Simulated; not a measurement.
Reactions of `[CH3][W](=[O])([F])=[S]`.

Calculated with an electronic-structure code (gas phase, PBE0-D4/def2-TZVP geometries, no zero-point term in ΔE). CCSD(T)/CBS adds triple-zeta CCSD(T) − MP2 to the extrapolated MP2 energy (def2 sets, frozen cores). This one scheme is used for every species. DFT in def2-TZVPP. def2 core potentials past Kr. For W outer-core shells are correlated without core-valence functions, which leaves a few kJ/mol of doubt a bond. One conformer a species, not always the lowest.

```
                                                           reaction  r2SCAN-D4 (kJ/mol)  CCSD/CBS(def2) (kJ/mol)  CCSD(T)/CBS(def2) (kJ/mol)
 `[CH3][W](=[O])([F])=[S]` + HCl → `[CH3][W](=[O])(=[S])[Cl]` + H–F                   3                       -7                         -11
 `[CH3][W](=[O])([F])=[S]` + CH₃OH → `C[O][W](=[O])([F])=[S]` + CH₄                -135                     -118                        -122
   `[CH3][W](=[O])([F])=[S]` + H₂O → `[O]=[W]([OH])([F])=[S]` + CH₄                -120                     -100                        -101
    `[CH3][W](=[O])([F])=[S]` + H–F → `[O]=[W]([F])([F])=[S]` + CH₄                -139                     -110                        -112
  `[CH3][W](=[O])([F])=[S]` + NH₃ → `[NH2][W](=[O])([F])=[S]` + CH₄                 -97                      -87                         -89
 `[CH3][W](=[O])([F])=[S]` + H₂O → `[CH3][W](=[O])([OH])=[S]` + H–F                  24                       17                          16
`[CH3][W](=[O])([F])=[S]` + NH₃ → `[CH3][W]([NH2])(=[O])=[S]` + H–F                  51                       34                          33
   `[CH3][W](=[O])([F])=[S]` + HCl → `[O]=[W]([F])(=[S])[Cl]` + CH₄                -137                     -120                        -125
```

Largest T1 diagnostic: 0.023, for `[CH3][W](=[O])([F])=[S]`.

Wall times of runs on species here (2 to 10 atoms): PBE0-D4/def2-TZVPP single point (15 runs), 0.15 to 7.6 s each; r2SCAN-D4/def2-TZVPP single point (15 runs), 0.45 to 14 s each; PBE0-D4/def2-TZVP relaxation (15 runs), 0.65 s to 3.2 min each; PBE0-D4/def2-TZVP vibrational analysis (14 runs), 0.8 s to 3.5 min each. They ran on 2 to 4 threads of various AMD EPYC and Arm Neoverse processors (where recorded). Some hosts were shared, and the program was a development build.
